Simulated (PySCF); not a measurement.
Si(OSiH3)(NHSiH3)(Me)2 (C2H13NOSi3), SMILES O([Si](C)(C)N[SiH3])[SiH3]. Heavy atoms are numbered as in [CH3:1][Si:2]([CH3:3])([NH:4][SiH3:5])[O:6][SiH3:7]. Hydrogens are named by the atom that carries them.

Geometry optimised at PBE-D3(BJ)/def2-SVP. The values are those of a single conformer.

These are PySCF with PBE/def2-SVP values and carry that method's errors.

ESP charges are fitted to the potential on shells at 1.4 to 2.0 van der Waals radii. Atomic charges (e), one atom of each kind:

```
atom        ESP fit    IAO  meta-Löwdin  Mulliken  Löwdin
----------  -------  -----  -----------  --------  ------
C1 (CH3)      -0.69  -0.72        -0.57     -0.27   -0.27
Si2            1.08   1.30         1.13      0.63     [?]
N4 (NH)       -0.80  -0.88        -0.75     -0.46   -0.34
Si5 (SiH3)     0.38   0.66         0.54      0.38     [?]
O6            -0.53  -0.81        -0.76     -0.51     [?]
Si7 (SiH3)     0.39   0.78         0.67      0.47     [?]
H on C1        0.16   0.15         0.12      0.06     [?]
H on N4        0.37   0.27         0.23      0.15    0.08
H on Si5      -0.08  -0.13        -0.11     -0.08   -0.10
H on Si7      -0.08  -0.14        -0.11     -0.08   -0.10
```

Problem. Complete the blanks. (An estimate is asked for; the answer gives what the named calculation found.)

Solution. 
- Si2, Löwdin: 0.61
- Si5 (SiH3), Löwdin: 0.42
- O6, Löwdin: -0.33
- Si7 (SiH3), Löwdin: 0.44
- H on C1, Löwdin: 0.04

Computed Mayer and Wiberg (Löwdin basis) orders of the bonds:
| bond | Mayer | Wiberg |
|---|---|---|
| C1–Si2 | 1.00 | 1.00 |
| Si2–C3 | 1.00 | 1.00 |
| Si2–N4 | 1.06 | 1.12 |
| N4–Si5 | 1.10 | 1.20 |
| Si2–O6 | 1.03 | 1.18 |
| O6–Si7 | 1.09 | 1.27 |
